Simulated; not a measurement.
**Molecular dynamics of LiAl20**

Input file:

```yaml
accuracy: low
crystal:
  lattice:
    - [5.727565, 0.0, 0.0]
    - [0.0, 5.727565, 0.0]
    - [0.0, 0.0, 20.1]
  atoms:
    - { symbol: Al, position: [0.0, 0.0, 0.0497512] }
    - { symbol: Al, position: [0.5, 0.0, 0.0497512] }
    - { symbol: Al, position: [0.0, 0.5, 0.0497512] }
    - { symbol: Al, position: [0.5, 0.5, 0.0497512] }
    - { symbol: Al, position: [0.25000886, 0.25001085, 0.14889053] }
    - { symbol: Al, position: [0.74998987, 0.24995352, 0.14888095] }
    - { symbol: Al, position: [0.24996382, 0.74998699, 0.14888073] }
    - { symbol: Al, position: [0.74991666, 0.74989394, 0.14881186] }
    - { symbol: Al, position: [-0.000758, -0.00078125, 0.24856597] }
    - { symbol: Al, position: [0.50056107, -0.00074219, 0.24855236] }
    - { symbol: Al, position: [-0.00071242, 0.5005337, 0.2485481] }
    - { symbol: Al, position: [0.50054623, 0.50052546, 0.2485317] }
    - { symbol: Al, position: [0.24972582, 0.24965095, 0.34798522] }
    - { symbol: Al, position: [0.74955802, 0.24990624, 0.34809718] }
    - { symbol: Al, position: [0.24992586, 0.74943569, 0.34809833] }
    - { symbol: Al, position: [0.74987646, 0.74984077, 0.34811088] }
    - { symbol: Al, position: [-0.0018599, -0.00191798, 0.44632774] }
    - { symbol: Al, position: [0.5015253, -0.0020844, 0.44644176] }
    - { symbol: Al, position: [-0.00198637, 0.50140785, 0.44648243] }
    - { symbol: Al, position: [0.50105853, 0.50097893, 0.44665348] }
    - { symbol: Li, position: [0.24883756, 0.24853333, 0.53749962] }
basis:
  ecutwfc: 420.0
kpoints:
  mp_grid: { grid: [3, 3, 1] }
hamiltonian:
  xc: pbe
  dispersion: d3bj
scf:
  occupations: { method: fermi_dirac, width: 0.15 }
  lower_state_search: "off"
md:
  timestep: 1
  n_steps: 80
  ensemble: nvt_langevin
  temperature: 1200.0
  initial_velocities: maxwell_boltzmann
  seed: 832671
  friction: 0.005
  constraints: [{ sites: [0, 1, 2, 3] }]
```

Run as:

```bash
$ dft run input.yaml --threads 1 --pin off --max-ram 3072MiB --backend cpu --events-out ev --progress --plain --runs-dir out
```

It starts from a relaxed structure.

Output, in part (one step line in 3):

```
md step     0: t =     0.00 fs  T =  1200.0 K  F+E_penalty+E_count = -10957.32679453 eV  E_kin = 2.636904 eV  (8 SCF iters)
md step     3: t =     3.00 fs  T =  1180.0 K  F+E_penalty+E_count = -10957.28350418 eV  E_kin = 2.592981 eV  (6 SCF iters)
md step     6: t =     6.00 fs  T =  1091.3 K  F+E_penalty+E_count = -10957.16121292 eV  E_kin = 2.398109 eV  (4 SCF iters)
md step     9: t =     9.00 fs  T =  1067.4 K  F+E_penalty+E_count = -10956.96572774 eV  E_kin = 2.345602 eV  (4 SCF iters)
md step    12: t =    12.00 fs  T =   981.9 K  F+E_penalty+E_count = -10956.70534869 eV  E_kin = 2.157562 eV  (4 SCF iters)
md step    15: t =    15.00 fs  T =   851.3 K  F+E_penalty+E_count = -10956.41138734 eV  E_kin = 1.870567 eV  (4 SCF iters)
md step    18: t =    18.00 fs  T =   753.7 K  F+E_penalty+E_count = -10956.12279815 eV  E_kin = 1.656148 eV  (4 SCF iters)
md step    21: t =    21.00 fs  T =   665.9 K  F+E_penalty+E_count = -10955.86054518 eV  E_kin = 1.463347 eV  (4 SCF iters)
md step    24: t =    24.00 fs  T =   602.3 K  F+E_penalty+E_count = -10955.65411311 eV  E_kin = 1.323602 eV  (4 SCF iters)
md step    27: t =    27.00 fs  T =   549.8 K  F+E_penalty+E_count = -10955.49011296 eV  E_kin = 1.208211 eV  (4 SCF iters)
md step    30: t =    30.00 fs  T =   547.2 K  F+E_penalty+E_count = -10955.40070262 eV  E_kin = 1.202529 eV  (6 SCF iters)
md step    33: t =    33.00 fs  T =   572.5 K  F+E_penalty+E_count = -10955.40485487 eV  E_kin = 1.257997 eV  (4 SCF iters)
md step    36: t =    36.00 fs  T =   720.1 K  F+E_penalty+E_count = -10955.51125425 eV  E_kin = 1.582386 eV  (4 SCF iters)
md step    39: t =    39.00 fs  T =   803.0 K  F+E_penalty+E_count = -10955.63916012 eV  E_kin = 1.764519 eV  (4 SCF iters)
md step    42: t =    42.00 fs  T =   813.6 K  F+E_penalty+E_count = -10955.77122988 eV  E_kin = 1.787829 eV  (4 SCF iters)
md step    45: t =    45.00 fs  T =   779.1 K  F+E_penalty+E_count = -10955.86614245 eV  E_kin = 1.711955 eV  (4 SCF iters)
md step    48: t =    48.00 fs  T =   792.7 K  F+E_penalty+E_count = -10955.90985820 eV  E_kin = 1.741915 eV  (4 SCF iters)
md step    51: t =    51.00 fs  T =   794.6 K  F+E_penalty+E_count = -10955.91576425 eV  E_kin = 1.746091 eV  (4 SCF iters)
md step    54: t =    54.00 fs  T =   745.8 K  F+E_penalty+E_count = -10955.88441967 eV  E_kin = 1.638838 eV  (4 SCF iters)
md step    57: t =    57.00 fs  T =   743.1 K  F+E_penalty+E_count = -10955.81794779 eV  E_kin = 1.632989 eV  (4 SCF iters)
md step    60: t =    60.00 fs  T =   670.9 K  F+E_penalty+E_count = -10955.72144148 eV  E_kin = 1.474333 eV  (6 SCF iters)
md step    63: t =    63.00 fs  T =   659.9 K  F+E_penalty+E_count = -10955.61963351 eV  E_kin = 1.450101 eV  (4 SCF iters)
md step    66: t =    66.00 fs  T =   616.3 K  F+E_penalty+E_count = -10955.53351776 eV  E_kin = 1.354235 eV  (4 SCF iters)
md step    69: t =    69.00 fs  T =   581.0 K  F+E_penalty+E_count = -10955.45557342 eV  E_kin = 1.276743 eV  (4 SCF iters)
md step    72: t =    72.00 fs  T =   556.8 K  F+E_penalty+E_count = -10955.41117721 eV  E_kin = 1.223470 eV  (4 SCF iters)
md step    75: t =    75.00 fs  T =   582.5 K  F+E_penalty+E_count = -10955.40210615 eV  E_kin = 1.279958 eV  (4 SCF iters)
md step    78: t =    78.00 fs  T =   584.8 K  F+E_penalty+E_count = -10955.40850902 eV  E_kin = 1.284954 eV  (4 SCF iters)
md step    80: t =    80.00 fs  T =   569.3 K  F+E_penalty+E_count = -10955.41898047 eV  E_kin = 1.251037 eV  (6 SCF iters)
```

All steps were run. The mean temperature of the second half is 43 % below the set value. A run of 0.08 ps of so small a system gives no equilibrium averages. Limits of this set-up: coarse k mesh, thin slab, slab without dipole correction, low accuracy level.

Mean squared displacements from the first frame to the last: Al 0.12 Å², Li 0.65 Å².

Last frame:

```xyz
21
Lattice="5.7276 0.0000 0.0000 0.0000 5.7276 0.0000 0.0000 0.0000 20.1000" Properties=species:S:1:pos:R:3
Al 0.000 0.000 1.000
Al 2.864 0.000 1.000
Al 0.000 2.864 1.000
Al 2.864 2.864 1.000
Al 1.274 1.709 3.097
Al 4.175 1.773 2.965
Al 1.098 4.356 2.964
Al 3.963 4.383 3.179
Al -0.195 0.012 5.067
Al 2.455 0.247 5.020
Al -0.131 2.943 5.263
Al 2.660 3.132 5.043
Al 1.492 1.321 7.192
Al 4.159 1.598 6.972
Al 1.549 4.210 7.152
Al 4.026 4.428 7.061
Al -0.149 -0.112 8.870
Al 2.980 -0.310 9.545
Al -0.442 2.719 9.201
Al 2.862 2.642 9.544
Li 0.980 0.834 11.123
```

The run took 16 min on 1 thread of Arm Neoverse V1, with other jobs on the host, peak memory 0.85 GiB.
